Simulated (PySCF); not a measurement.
## Run record: C6H18B16

The script drives PySCF SCF with an in-house response code with single-precision fitted integrals, so total energies wander by about 1e-6 Eh between cycles (the fitting error itself is about 1e-3 Eh and cancels in differences); atoms count from 0. Kgrid is the grid level of the response kernel; vcut the energy (Eh) above which virtual orbitals leave the response; delta the states run by ΔSCF (the anion only where the lumo is low enough to bind); pop asks for populations, which are stored and not printed; grid is the SCF grid level (2 if not given).

The basis has no diffuse functions, so the polarisability comes out too low.

Job and coordinates (Å):

```
{"job": {"kind": "uv", "basis": "6-31G*", "grid": 1, "kgrid": 0, "vcut": 1.5, "nstates": 5, "ntriplets": 2, "tda": true, "delta": ["ip_vertical"], "pop": false, "xc": "B3LYP"}, "charge": 0, "multiplicity": 1}
C     -0.000855     0.000229     5.361343
B      1.321360     0.000115     4.427034
B     -0.000449     1.322110     4.427076
B     -1.322272     0.000280     4.426767
B     -0.000396    -1.321707     4.426180
B      0.934177     0.934714     2.964477
B     -0.934374     0.934712     2.964071
B     -0.934477    -0.933588     2.963759
B      0.933892    -0.933775     2.964138
C     -0.000035     0.000826     2.010938
H     -0.000846    -0.000129     6.439826
H      2.367799     0.000238     4.960527
H     -0.000244     2.368483     4.960410
H     -2.368892     0.000089     4.959649
H     -0.000368    -2.368233     4.959544
H      1.671374     1.671603     2.423669
H     -1.671304     1.671914     2.423400
H     -1.671551    -1.670277     2.422684
H      1.670945    -1.670572     2.423147
C     -0.000154     0.000949     0.603822
C     -0.000365     0.000876    -0.603577
C     -0.000437     0.001023    -2.010922
B      1.321102     0.000992    -2.964394
B     -0.000380     1.322296    -2.964626
B     -1.321638     0.000569    -2.964665
B      0.000142    -1.320481    -2.964371
B      0.934476     0.935629    -4.426791
B     -0.935024     0.935325    -4.426951
B     -0.934666    -0.934329    -4.426674
B      0.934908    -0.933705    -4.426723
C     -0.000177     0.000650    -5.361174
H      2.363166     0.001322    -2.422919
H     -0.000734     2.364429    -2.423341
H     -2.363880     0.000554    -2.423609
H      0.000120    -2.362592    -2.422998
H      1.674265     1.675689    -4.960029
H     -1.674993     1.675064    -4.960353
H     -1.674316    -1.674506    -4.959984
H      1.675138    -1.673504    -4.959700
H     -0.000036     0.000535    -6.439570
```

Command:

```bash
OMP_NUM_THREADS=1 python large_run.py task.json out
```

Problem. What does the program print?

Solution. 
```
start: PBE on a coarse grid of 32391 points
cycle   1  E = -636.4198181713  dE =  4.246e+00  |g| = 6.770e-01  |ddm| = 8.865e+00
cycle   2  E = -636.2621188025  dE =  1.577e-01  |g| = 1.032e+00  |ddm| = 5.358e+00
cycle   3  E = -636.5568382187  dE = -2.947e-01  |g| = 2.068e-01  |ddm| = 3.097e+00
cycle   4  E = -636.5658951899  dE = -9.057e-03  |g| = 1.118e-01  |ddm| = 4.948e-01
cycle   5  E = -636.5697858512  dE = -3.891e-03  |g| = 2.995e-02  |ddm| = 2.018e-01
cycle   6  E = -636.5700016924  dE = -2.158e-04  |g| = 6.791e-03  |ddm| = 5.613e-02
final grid: 139773 points
cycle   7  E = -637.2868388704  dE = -7.238e-03  |g| = 7.885e-02  |ddm| = 1.555e+00
cycle   8  E = -637.2849334150  dE =  1.905e-03  |g| = 1.141e-01  |ddm| = 4.032e-01
cycle   9  E = -637.2885449342  dE = -3.612e-03  |g| = 1.159e-02  |ddm| = 2.814e-01
cycle  10  E = -637.2885649593  dE = -2.003e-05  |g| = 8.428e-03  |ddm| = 2.152e-02
cycle  11  E = -637.2885800572  dE = -1.510e-05  |g| = 1.969e-03  |ddm| = 9.996e-03
cycle  12  E = -637.2885821030  dE = -2.046e-06  |g| = 6.677e-04  |ddm| = 3.713e-03
cycle  13  E = -637.2885822177  dE = -1.147e-07  |g| = 2.420e-04  |ddm| = 1.346e-03
cycle  14  E = -637.2885819402  dE =  2.775e-07  |g| = 3.342e-05  |ddm| = 4.457e-04
converged SCF energy = -637.2885819402
Vertical ionisation energy (delta-SCF) = 8.9262 eV   <S^2> = 0.752

Static polarisability (au): isotropic 241.555, principal 186.553 186.555 351.555

Singlet excitations
state   eV       nm        f      main configurations
  1   4.4805    276.7   0.00000   H->L 0.50, H-1->L+1 0.48
  2   4.5287    273.8   0.00000   H-1->L 0.33, H->L+1 0.33, H-1->L+1 0.17
  3   4.5287    273.8   0.00000   H-1->L+1 0.34, H->L 0.32, H-1->L 0.16
  4   5.1174    242.3   0.00000   H->L+2 0.50, H-1->L+3 0.48
  5   5.1765    239.5   0.00001   H-1->L+2 0.43, H->L+3 0.43

Triplet excitations (Tamm-Dancoff, eV): 4.1214 4.2779
```

The run took 88 s of wall time on 1 thread of Intel Xeon 6975P-C (shared host), peak memory 0.71 GiB.
